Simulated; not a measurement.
Species: Pa2+. Configuration: [Rn] 5f2 6d1 (the NIST ground configuration). All-electron calculation, scalar-relativistic Kohn-Sham, LDA (Slater exchange, Perdew-Wang correlation), spin-polarised, spherical densities, point nucleus; open shells are filled with parallel spins first (spin-orbit coupling, left out, can overturn this in heavy ions); hard spherical wall at 3.5 bohr. Program: a radial shooting solver on a logarithmic mesh with Libxc functionals.

Unscreened Slater integrals over Kohn-Sham orbitals (cm^-1). They are taken over the spin-up orbitals.

\begin{tabular}{lr}
integral & value \\ \hline
F0(6d,6d) & 96202 \\
F2(6d,6d) & 55846 \\
F4(6d,6d) & 39755 \\
F0(6d,5f) & 108240 \\
F2(6d,5f) & 47032 \\
F4(6d,5f) & 28278 \\
G1(6d,5f) & 30573 \\
G3(6d,5f) & 24462 \\
G5(6d,5f) & 18986 \\
F0(6d,6p) & 102360 \\
F2(6d,6p) & 55713 \\
G1(6d,6p) & 63201 \\
G3(6d,6p) & 41631 \\
F0(6d,6s) & 107120 \\
G2(6d,6s) & 35689 \\
F0(5f,5f) & 139560 \\
F2(5f,5f) & 70230 \\
F4(5f,5f) & 45695 \\
F6(5f,5f) & 33431 \\
F0(5f,6p) & 121360 \\
F2(5f,6p) & 58726 \\
G2(5f,6p) & 43563 \\
G4(5f,6p) & 31912 \\
F0(5f,6s) & 134110 \\
G3(5f,6s) & 47146 \\
F0(6p,6p) & 111840 \\
F2(6p,6p) & 62836 \\
F0(6p,6s) & 119630 \\
G1(6p,6s) & 76708 \\
F0(6s,6s) & 130850 \\
\end{tabular}

Derived for the open shells (J is the average intra-shell exchange parameter used in DFT+U). 5f: F4/F2 = 0.651, F6/F2 = 0.476, J = (286 F2 + 195 F4 + 250 F6)/6435 = 5805 cm^-1. 6d: Racah B = F2/49 - 5 F4/441 = 689.0 cm^-1, C = 35 F4/441 = 3155 cm^-1, C/B = 4.58, F4/F2 = 0.712, J = (F2 + F4)/14 = 6829 cm^-1.

Timing: the calculation behind this took 0.26 s of wall time on one thread (processor not recorded).
